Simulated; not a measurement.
Values are calculated unless marked as measured or tabulated.
Species: the germanium ion Ge3+. Configuration: [Ar] 3d10 4s1 (the NIST ground configuration). Code: a radial shooting solver on a logarithmic mesh with Libxc functionals. Model: Dirac Kohn-Sham, HCTH/407, spin-unpolarised, spherical densities, point nucleus.

Normalised radial functions P(r) = r R(r) (large component), r in bohr:

| r | 3p1/2 |
|---|---|
| 0.00457 | 0.0100 |
| 0.005951 | 0.0156 |
| 0.007812 | 0.0247 |
| 0.01017 | 0.0388 |
| 0.01324 | 0.0605 |
| 0.01739 | 0.0947 |
| 0.02264 | 0.1442 |
| 0.02971 | 0.2172 |
| 0.03869 | 0.3133 |
| 0.05079 | 0.4368 |
| 0.06613 | 0.5680 |
| 0.08611 | 0.6800 |
| 0.113 | 0.7189 |
| 0.1472 | 0.6122 |
| 0.1932 | 0.2954 |
| 0.2515 | -0.2030 |
| 0.3302 | -0.7896 |
| 0.4299 | -1.2244 |
| 0.5598 | -1.3483 |
| 0.7348 | -1.1308 |
| 0.9568 | -0.7393 |
| 1.256 | -0.3591 |
| 1.635 | -0.1290 |
| 2.147 | -0.0297 |
| 2.795 | -0.0043 |
| 3.64 | -0.0003 |
| 4.777 | 0.0000 |
| 6.221 | 0.0000 |

3p1/2: eigenvalue -153.74 eV, 1 radial node at r = 0.228 bohr, <r> = 0.638 bohr, 90 % of the charge inside 0.980 bohr.

Timing: the run behind this needed 0.16 s of wall time on one thread (processor not recorded).
